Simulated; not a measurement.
Reactions of F$_{2}$H$_{2}$OSZr, SMILES `[OH][Zr]([F])([F])[SH]`.

Program: an electronic-structure code. Geometries: PBE0-D4/def2-TZVP. ΔE: electronic, gas phase. CCSD(T)/CBS adds triple-zeta CCSD(T) − MP2 to the extrapolated MP2 energy (def2 sets, frozen cores). This one scheme is used for every species. Functionals use def2-TZVPP. B3LYP here is the variant with VWN-RPA as its local correlation; programs differ in this. def2 core potentials past Kr. For Br, In, Se, Zr outer-core shells are correlated without core-valence functions, which leaves a few kJ/mol of doubt a bond. Scalar relativity is left out up to krypton. One conformer a species, not always the lowest.

```
                                                                                           reaction  B3LYP-D4 (eV)  PBE0-D4 (eV)  ωB97M-V (eV)  CCSD(T)/CBS(def2) (eV)
`[OH][Zr]([F])([F])[SH]` + `[NH2][In]([SH])[Br]` → `[OH][Zr]([F])([F])[Br]` + `[NH2][In]([SH])[SH]`          -0.23         -0.23         -0.24                   -0.25
                                     `[OH][Zr]([F])([F])[SH]` + H–F → `[F][Zr]([F])([F])[SH]` + H₂O          -0.45         -0.44         -0.45                   -0.40
                                    `[OH][Zr]([F])([F])[SH]` + HBr → `[OH][Zr]([F])([F])[Br]` + H₂S          -0.74         -0.73         -0.76                   -0.76
                                   `[OH][Zr]([F])([F])[SH]` + H₂O → `[OH][Zr]([OH])([F])[SH]` + H–F           0.48          0.48          0.48                    0.42
                                     `[OH][Zr]([F])([F])[SH]` + H–F → `[OH][Zr]([F])([F])[F]` + H₂S          -0.95         -0.85         -0.96                   -0.85
                                  `[OH][Zr]([F])([F])[SH]` + H₂Se → `[OH][Zr]([F])([F])[SeH]` + H₂S          -0.09         -0.09         -0.09                   -0.12
                                   `[OH][Zr]([F])([F])[SH]` + HCl → `[OH][Zr]([F])([SH])[Cl]` + H–F           0.16          0.10          0.17                    0.07
                                   `[OH][Zr]([F])([F])[SH]` + CH₄ → `[CH3][Zr]([OH])([F])[F]` + H₂S           1.46          1.46          1.42                    1.42
                                   `[OH][Zr]([F])([F])[SH]` + NH₃ → `[NH2][Zr]([OH])([F])[F]` + H₂S           0.30          0.36          0.30                    0.32
                                    `[OH][Zr]([F])([F])[SH]` + H₂S → `[F][Zr]([F])([SH])[SH]` + H₂O           0.47          0.38          0.50                    0.42
```

Largest T1 diagnostic: 0.018, for `[F][Zr]([F])([SH])[SH]`.

Wall-clock times of runs on species here (2 to 9 atoms): PBE0-D4/def2-TZVPP single point (20 runs), 0.15 to 7 s each on 2 to 4 threads; B3LYP-D4/def2-TZVPP single point (20 runs), 0.25 to 9.5 s each on 2 to 4 threads; B97M-V/def2-TZVPP single point (17 runs), 0.45 to 14 s each on 2 to 4 threads; wB97M-V/def2-TZVPP single point (20 runs), 0.55 to 24 s each on 2 to 4 threads; PBE0-D4/def2-TZVP relaxation (20 runs), 0.6 to 55 s each on 2 to 4 threads, plus one NVIDIA H100 GPU for 4 of the runs; PBE0-D4/def2-TZVP vibrational analysis (17 runs), 0.8 s to 2 min each on 2 to 4 threads, plus one NVIDIA H100 GPU for one of the runs. They ran on various AMD EPYC, Arm Neoverse and Intel Xeon processors (where recorded). Some hosts and some GPUs were shared, so the times are rough. The program was a development build.
